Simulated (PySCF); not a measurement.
H6BP, charge +1, doublet, at a GFN2-xTB geometry (a state made from the parent by changing its charge; the spin is typed, not shown lowest). Base run: B3LYP/pcseg-1 run with PySCF.

Here is a job for PySCF.
```python
from pyscf import gto, scf, dft

mol = gto.M(
    atom='''
B     0.452468    1.031752    0.709243
H     1.556634    1.120764    1.166773
H     0.547867    1.946340   -0.053854
H    -0.125136    0.998201    1.754775
P    -0.199921   -0.436466   -0.303201
H     0.470160   -0.696380   -1.479839
H    -1.504052   -0.327519   -0.731364
H    -0.208990   -1.653179    0.345310
''',
    basis='pcseg-1',
    charge=1,
    spin=1,
    verbose=4,
)

mf = dft.UKS(mol)
mf.xc = 'b3lyp'
mf.kernel()
```

Each row names what was changed in the base input (with any setting that the change needs).

```csv
change,ΔE vs base (µEh),SCF cycles,<S^2>
base,0.0,10,0.754
diis_space = 2,0.0,14,0.754
DIIS = ADIIS,0.0,15,0.754
init_guess = vsap,0.0,11,0.754
init_guess = huckel,0.0,12,0.754
diis_space = 12,0.0,10,0.754
conv_tol = 1e-6,0.0,8,0.754
diis = off; damp = 0.3 (with mf.diis_start_cycle = 200; with mf.max_cycle = 150),0.0,17,0.754
DIIS = EDIIS,0.0,38,0.754
conv_tol = 1e-4,3.0,5,0.754
solver = newton; init_guess = 1e,0.0,-,0.754
level_shift = 0.3 (with mf.max_cycle = 100),0.0,21,0.754
init_guess = sap,0.0,11,0.754
```

Open shells are given as the SCF converged; they aren't shown to be the lowest states, and a large step between rows can be another state.
